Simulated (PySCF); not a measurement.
Cartesian coordinates (Å):
```xyz
6

C      0.3676    -0.1761     0.7857
N      1.3980    -0.0570     0.3382
H     -1.7476     0.5999    -1.0514
H     -1.7269    -0.1253    -1.2272
H     -0.6126    -0.2923     1.2241
H      2.3215     0.0509    -0.0694
```
Charge +1, spin multiplicity 1.

What is the computed HOMO–LUMO gap, LUMO, HOMO and total energy (B3LYP-D3(BJ)/def2-TZVP (PySCF))?


The HOMO–LUMO gap comes out as 7.96 eV and the LUMO is -8.32 eV. The HOMO comes out as -16.28 eV and the total energy is -94.9288 Ha.
